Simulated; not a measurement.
The numbers below are computed, except where a source is named.
Mean orbital radii <r> (bohr) of the neptunium ion Np3+, [Rn] 5f4, at several levels of relativity; Dirac values are averaged over j with weights 2j + 1. Spin-unpolarised spherical Kohn-Sham, PBEsol, point nucleus unless stated (finite: rms radius 5.7436 fm), a radial shooting solver on a logarithmic mesh with Libxc functionals. A level marked "c x" has the speed of light scaled by that factor and shares open shells by 2j + 1; other Dirac levels either fill j = l - 1/2 first or share by 2j + 1.

shell  non-rel.  scalar-rel., finite nucleus  Dirac, low j first  Dirac, c x 0.85  change of magnitude, last against first (%)
3p       0.1605                       0.1500              0.1484           0.1431                                       -10.83
3d       0.1390                       0.1365              0.1365           0.1357                                        -2.31
4s       0.3607                       0.3149              0.3144           0.2922                                       -18.98
4p       0.3599                       0.3395              0.3372           0.3273                                        -9.06
4d       0.3556                       0.3521              0.3523           0.3517                                        -1.12
4f       0.3417                       0.3474              0.3480           0.3514                                        +2.83
5s       0.7426                       0.6529              0.6533           0.6101                                       -17.85
5p       0.7738                       0.7354              0.7319           0.7136                                        -7.77
5d       0.8589                       0.8617              0.8641           0.8683                                        +1.09
6s        1.641                        1.431               1.435            1.331                                       -18.88
6p        1.822                        1.744               1.738            1.697                                        -6.90
5f        1.228                        1.346               1.359            1.426                                       +16.07

Run times: 4 timed runs behind this took 0.16 to 0.25 s of wall time each, on one thread (processor not recorded).
